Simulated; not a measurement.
Born–Oppenheimer molecular dynamics of C2H8AlNO (13 atoms, charge 0, multiplicity 1). It starts from a rough guess of a transition structure, not a stationary point.

All numbers below come from an electronic-structure code, UKS PBE/STO-3G.

```json
{
 "ensemble": "NVE (velocity Verlet)",
 "time step": "0.5 fs",
 "steps asked": "150",
 "starting velocities drawn for": "1000 K",
 "seed": "377105"
}
```

Frames 0.5 fs apart, positions in Å, forces in eV/Å.

Velocities at 65.0 fs (Å/ps):

```
Al 4.74 2.81 20.33
O 4.60 -7.35 -12.69
C -5.91 -9.89 -8.47
N -0.25 14.90 2.07
C -12.59 -3.75 -18.26
H 26.50 -32.82 -23.57
H 44.35 41.83 2.56
H -24.57 -0.14 -8.22
H -9.40 -24.07 25.36
H 28.39 -23.86 -2.22
H 9.45 41.09 26.26
H -46.11 16.32 -7.42
H -4.51 -21.22 -65.72
```

```xyz
13
Properties=species:S:1:pos:R:3:forces:R:3 time_fs=65.0 energy_less_start_eV=-0.998 T=1703
Al -0.417 -0.484 -0.893 2.25 -3.51 3.11
O 0.089 -1.562 0.856 -3.15 4.62 -2.75
C 1.262 -2.260 0.513 0.45 0.83 -2.90
N -0.692 1.162 -0.369 -1.05 0.19 -3.90
C -1.536 2.345 -0.846 0.80 -2.28 -2.43
H -0.619 1.191 0.612 0.04 0.39 3.73
H 0.207 -1.214 -2.149 -0.86 0.95 0.59
H 0.931 -3.173 0.018 0.68 -1.99 -0.05
H 1.875 -2.365 1.386 1.03 -1.03 1.54
H 1.958 -1.798 -0.266 -0.14 0.03 0.41
H -1.898 2.825 0.057 -0.39 1.18 0.27
H -2.396 2.042 -1.551 0.53 0.02 1.35
H -0.907 2.941 -1.568 -0.18 0.62 1.03
13
Properties=species:S:1:pos:R:3:forces:R:3 time_fs=65.5 energy_less_start_eV=-0.997 T=1703
Al -0.415 -0.483 -0.883 2.31 -3.43 2.87
O 0.091 -1.566 0.849 -3.24 4.76 -2.68
C 1.259 -2.265 0.508 0.99 0.66 -2.39
N -0.692 1.169 -0.368 -1.11 -0.07 -4.54
C -1.542 2.343 -0.855 0.66 -1.57 -1.68
H -0.606 1.175 0.605 -0.01 0.56 4.25
H 0.228 -1.192 -2.147 -0.91 0.93 0.67
H 0.920 -3.175 0.014 0.71 -2.00 -0.07
H 1.872 -2.379 1.400 0.64 -0.96 0.96
H 1.972 -1.810 -0.266 -0.27 0.01 0.49
H -1.894 2.847 0.070 -0.06 0.73 -0.64
H -2.419 2.050 -1.553 0.65 -0.05 1.46
H -0.909 2.931 -1.599 -0.38 0.44 1.29
13
Properties=species:S:1:pos:R:3:forces:R:3 time_fs=66.0 energy_less_start_eV=-1.027 T=1725
Al -0.412 -0.482 -0.873 2.35 -3.33 2.65
O 0.092 -1.568 0.842 -3.27 4.85 -2.62
C 1.256 -2.270 0.503 1.48 0.36 -1.82
N -0.692 1.177 -0.369 -1.07 -0.31 -4.38
C -1.549 2.340 -0.865 0.57 -0.86 -0.92
H -0.592 1.161 0.608 -0.12 0.70 4.00
H 0.247 -1.167 -2.144 -0.94 0.88 0.72
H 0.910 -3.183 0.009 0.77 -1.87 -0.03
H 1.870 -2.394 1.417 0.22 -0.86 0.32
H 1.985 -1.822 -0.266 -0.37 -0.01 0.55
H -1.890 2.871 0.082 0.20 0.29 -1.43
H -2.440 2.058 -1.551 0.71 -0.13 1.50
H -0.913 2.922 -1.628 -0.54 0.29 1.48
13
Properties=species:S:1:pos:R:3:forces:R:3 time_fs=66.5 energy_less_start_eV=-1.083 T=1763
Al -0.409 -0.482 -0.862 2.36 -3.20 2.47
O 0.093 -1.570 0.835 -3.24 4.89 -2.58
C 1.254 -2.274 0.498 1.84 -0.06 -1.27
N -0.693 1.184 -0.369 -0.92 -0.58 -3.55
C -1.555 2.338 -0.875 0.54 -0.21 -0.22
H -0.579 1.148 0.620 -0.30 0.85 3.09
H 0.264 -1.141 -2.139 -0.95 0.82 0.73
H 0.902 -3.194 0.005 0.85 -1.62 0.05
H 1.868 -2.412 1.435 -0.17 -0.72 -0.31
H 1.997 -1.834 -0.264 -0.45 -0.01 0.57
H -1.885 2.895 0.090 0.38 -0.10 -2.06
H -2.459 2.066 -1.546 0.72 -0.23 1.47
H -0.918 2.914 -1.653 -0.65 0.18 1.61
13
Properties=species:S:1:pos:R:3:forces:R:3 time_fs=67.0 energy_less_start_eV=-1.144 T=1805
Al -0.406 -0.481 -0.851 2.34 -3.04 2.32
O 0.094 -1.571 0.827 -3.17 4.87 -2.54
C 1.252 -2.279 0.492 2.06 -0.55 -0.77
N -0.694 1.192 -0.371 -0.69 -0.89 -2.34
C -1.560 2.335 -0.884 0.56 0.36 0.41
H -0.567 1.137 0.640 -0.54 1.01 1.83
H 0.278 -1.113 -2.131 -0.95 0.74 0.71
H 0.896 -3.210 0.001 0.93 -1.28 0.17
H 1.866 -2.431 1.451 -0.50 -0.57 -0.86
H 2.009 -1.846 -0.261 -0.51 0.00 0.56
H -1.880 2.919 0.094 0.50 -0.42 -2.52
H -2.476 2.073 -1.538 0.67 -0.33 1.38
H -0.924 2.906 -1.674 -0.72 0.09 1.66
13
Properties=species:S:1:pos:R:3:forces:R:3 time_fs=67.5 energy_less_start_eV=-1.197 T=1842
Al -0.403 -0.481 -0.840 2.30 -2.86 2.21
O 0.094 -1.572 0.819 -3.05 4.79 -2.51
C 1.250 -2.284 0.487 2.15 -1.06 -0.33
N -0.695 1.199 -0.373 -0.41 -1.20 -1.08
C -1.566 2.333 -0.894 0.62 0.84 0.97
H -0.556 1.129 0.664 -0.78 1.18 0.52
H 0.290 -1.083 -2.123 -0.92 0.65 0.66
H 0.892 -3.228 -0.003 1.01 -0.89 0.29
H 1.863 -2.452 1.466 -0.76 -0.42 -1.30
H 2.019 -1.858 -0.256 -0.53 0.02 0.51
H -1.873 2.942 0.092 0.55 -0.67 -2.81
H -2.492 2.079 -1.526 0.57 -0.43 1.24
H -0.932 2.899 -1.691 -0.74 0.03 1.64
13
Properties=species:S:1:pos:R:3:forces:R:3 time_fs=68.0 energy_less_start_eV=-1.242 T=1875
Al -0.400 -0.481 -0.828 2.23 -2.64 2.13
O 0.094 -1.571 0.810 -2.89 4.67 -2.47
C 1.249 -2.289 0.481 2.10 -1.57 0.04
N -0.695 1.206 -0.375 -0.14 -1.51 0.03
C -1.572 2.330 -0.904 0.71 1.21 1.47
H -0.547 1.123 0.690 -1.01 1.33 -0.62
H 0.300 -1.051 -2.112 -0.88 0.54 0.58
H 0.891 -3.249 -0.006 1.07 -0.47 0.40
H 1.859 -2.474 1.478 -0.94 -0.26 -1.64
H 2.028 -1.870 -0.250 -0.52 0.06 0.43
H -1.865 2.964 0.082 0.57 -0.86 -2.95
H -2.506 2.085 -1.511 0.43 -0.53 1.06
H -0.942 2.891 -1.704 -0.72 0.01 1.55
13
Properties=species:S:1:pos:R:3:forces:R:3 time_fs=68.5 energy_less_start_eV=-1.296 T=1914
Al -0.396 -0.482 -0.817 2.13 -2.40 2.08
O 0.093 -1.571 0.802 -2.70 4.49 -2.43
C 1.248 -2.294 0.475 1.96 -2.04 0.36
N -0.696 1.212 -0.377 0.09 -1.77 0.90
C -1.577 2.328 -0.913 0.82 1.47 1.89
H -0.540 1.120 0.714 -1.20 1.45 -1.51
H 0.308 -1.018 -2.101 -0.81 0.43 0.46
H 0.892 -3.271 -0.008 1.09 -0.07 0.49
H 1.852 -2.496 1.486 -1.05 -0.11 -1.86
H 2.036 -1.881 -0.243 -0.48 0.11 0.33
H -1.856 2.983 0.066 0.54 -0.97 -2.95
H -2.520 2.089 -1.494 0.25 -0.62 0.85
H -0.953 2.884 -1.714 -0.66 0.02 1.38
13
Properties=species:S:1:pos:R:3:forces:R:3 time_fs=69.0 energy_less_start_eV=-1.373 T=1968
Al -0.392 -0.482 -0.805 2.02 -2.14 2.05
O 0.092 -1.569 0.792 -2.48 4.28 -2.39
C 1.248 -2.300 0.469 1.74 -2.44 0.63
N -0.697 1.219 -0.379 0.28 -1.99 1.54
C -1.583 2.326 -0.922 0.92 1.60 2.25
H -0.536 1.121 0.734 -1.33 1.53 -2.14
H 0.314 -0.984 -2.088 -0.73 0.30 0.32
H 0.896 -3.293 -0.009 1.09 0.31 0.55
H 1.842 -2.519 1.489 -1.10 0.04 -1.97
H 2.042 -1.893 -0.236 -0.40 0.17 0.21
H -1.845 3.001 0.043 0.49 -1.01 -2.80
H -2.533 2.091 -1.475 0.06 -0.70 0.63
H -0.966 2.877 -1.720 -0.55 0.05 1.13
13
Properties=species:S:1:pos:R:3:forces:R:3 time_fs=69.5 energy_less_start_eV=-1.482 T=2045
Al -0.388 -0.483 -0.793 1.88 -1.85 2.02
O 0.090 -1.566 0.783 -2.24 4.02 -2.32
C 1.248 -2.306 0.464 1.45 -2.75 0.84
N -0.698 1.225 -0.380 0.41 -2.15 1.96
C -1.588 2.325 -0.931 1.01 1.58 2.51
H -0.536 1.126 0.749 -1.42 1.58 -2.54
H 0.318 -0.949 -2.074 -0.62 0.17 0.15
H 0.903 -3.315 -0.009 1.05 0.63 0.57
H 1.830 -2.541 1.488 -1.09 0.17 -1.98
H 2.048 -1.904 -0.228 -0.31 0.23 0.07
H -1.833 3.015 0.013 0.41 -0.97 -2.51
H -2.546 2.092 -1.454 -0.13 -0.77 0.42
H -0.981 2.869 -1.724 -0.40 0.11 0.81
13
Properties=species:S:1:pos:R:3:forces:R:3 time_fs=70.0 energy_less_start_eV=-1.624 T=2145
Al -0.384 -0.484 -0.780 1.73 -1.56 1.99
O 0.088 -1.563 0.773 -1.99 3.72 -2.24
C 1.248 -2.313 0.458 1.11 -2.97 0.98
N -0.699 1.230 -0.382 0.49 -2.26 2.22
C -1.593 2.323 -0.939 1.06 1.40 2.65
H -0.538 1.135 0.758 -1.46 1.60 -2.75
H 0.321 -0.914 -2.061 -0.51 0.05 -0.04
H 0.912 -3.334 -0.007 0.97 0.88 0.54
H 1.815 -2.563 1.481 -1.01 0.29 -1.87
H 2.053 -1.914 -0.219 -0.20 0.29 -0.07
H -1.820 3.028 -0.023 0.30 -0.83 -2.08
H -2.558 2.091 -1.432 -0.28 -0.82 0.23
H -0.996 2.862 -1.726 -0.22 0.20 0.43
13
Properties=species:S:1:pos:R:3:forces:R:3 time_fs=70.5 energy_less_start_eV=-1.789 T=2259
Al -0.379 -0.485 -0.768 1.57 -1.25 1.95
O 0.086 -1.560 0.762 -1.72 3.40 -2.12
C 1.249 -2.320 0.453 0.75 -3.07 1.04
N -0.700 1.236 -0.383 0.52 -2.31 2.32
C -1.597 2.322 -0.946 1.07 1.04 2.65
H -0.545 1.147 0.761 -1.46 1.59 -2.79
H 0.323 -0.879 -2.047 -0.39 -0.08 -0.24
H 0.923 -3.352 -0.005 0.85 1.07 0.47
H 1.798 -2.585 1.471 -0.88 0.38 -1.65
H 2.057 -1.924 -0.211 -0.09 0.35 -0.20
H -1.807 3.038 -0.064 0.16 -0.57 -1.48
H -2.572 2.089 -1.410 -0.36 -0.84 0.07
H -1.012 2.856 -1.726 -0.01 0.29 -0.01
```

Of the whole run (75 fs, mean temperature of the second half 1949 K): The conserved energy stayed within 0.62 meV per atom of its start (net change 0.12 meV per atom), so the integration is sound. The system heated up, since it started high on the potential surface and ran downhill. A run of 0.075 ps of so small a system gives no equilibrium averages. The orbitals stay closed-shell, which can raise the energy where a bond breaks towards radicals; this wasn't checked here. Limits of this set-up: minimal basis.

The run took 7.1 min on 1 thread of Arm Neoverse V2 (shared host), peak memory 0.12 GiB.
